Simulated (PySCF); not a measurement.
Two-component Hartree-Fock for Ac⁷⁷⁺ (actinium, charge +77)

Start: [Ne] 3s2. Calculated with PySCF 2.14 in an even-tempered Gaussian basis (17 s from 31 bohr⁻², ratio 2.4; 14 p from 40 bohr⁻², ratio 2.4; 4 d from 130 bohr⁻², ratio 2.6; 4 f from 190 bohr⁻², ratio 2.6): generalised Hartree-Fock with the X2C-1e Hamiltonian and a Gaussian nucleus; one run each with spin-orbit coupling (SO) switched off, then screened by Boettger's factors.

| spinor shell | electrons | ε, spin-free (eV) | ε, screened SO (eV) | weight of nominal j (screened SO) | rms radius, screened SO (bohr) |
| --- | --- | --- | --- | --- | --- |
| 1s1/2 | 2 | -114938.0 | -114890.9 | 1.000 | 0.0161 |
| 2s1/2 | 2 | -27106.3 | -27094.6 | 1.000 | 0.0640 |
| 2p1/2 | 2 | -23965.2 | -26420.7 | 1.000 | 0.0537 |
| 3s1/2 | 2 | -11042.4 | -11040.3 | 1.000 | 0.154 |

Problem. Where does 2p3/2 lie, and what is the 2p spin-orbit splitting (screened SO)?

Solution. At -23078.3 eV, 3342.4 eV above 2p1/2.

| quantity | spin-free | screened SO |
| --- | --- | --- |
| E (hartree) | -17571.24190 | -17623.15311 |
| M_J | 0 | 0 |
| ⟨J²⟩ | 0.000 | 0.000 |
| ⟨L²⟩ | 0.000 | 0.082 |
| ⟨S²⟩ | 0.000 | 0.082 |

Breit and QED terms are absent; they matter most for the inner s and p1/2 levels.

Densities and radii are taken from the X2C orbitals without a picture-change correction, which distorts them close to the nucleus.

Without spin-orbit coupling the j labels of p, d and f shells carry no meaning; the spin-free column gives the mean over the occupied spinors of each nl shell.
